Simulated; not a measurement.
Reactions of C7H14 (`C=CCCCCC`).

Computed with an electronic-structure code on PBE0-D4/def2-TZVP structures; ΔE is electronic, products minus reactants. CCSD(T)/CBS adds triple-zeta CCSD(T) − MP2 to the extrapolated MP2 energy (def2 sets, frozen cores). This one scheme is used for every species. def2 core potentials past Kr. For Te outer-core shells are correlated without core-valence functions, which leaves a few kJ/mol of doubt a bond. One conformer a species, not always the lowest.

Problem. Order these by ΔE at CCSD(T)/CBS, lowest first. (Estimate.)
A. `C=CCCCCC` + H₂ → `C=CCCCC` + CH₄
B. `C=CCCCCC` + CH₃NH₂ → `CCCCNC` + propene
C. `C=CCCCCC` + `CCCCCC` → `CCCCCCCCCCC` + ethylene
D. `C=CCCCCC` + H₂Te → `CCC[TeH]` + `C=CCC`
E. `C=CCCCCC` + H–F → `C=CCCF` + propane
F. `C=CCCCCC` + H₂ → `C=CCCC` + ethane
G. `C=CCCCCC` + `NC[SiH2]Cl` → `CNC[SiH2]Cl` + `C=CCCCC`

Solution. A (-68.5 kJ/mol), F (-60.4 kJ/mol), D (-9.4 kJ/mol), C (+7.8 kJ/mol), B (+19.7 kJ/mol), G (+33.0 kJ/mol), E (+43.3 kJ/mol).

Largest T1 diagnostic: 0.011, for `C=C`.

Wall times of runs on species here: PBE0-D4/def2-TZVP vibrational analysis (12 runs), 0.15 s to 2 min each. They ran on 2 to 4 threads of AMD EPYC 7R13 or Intel Xeon Platinum 8581C (where recorded). Some shared hosts; development build.
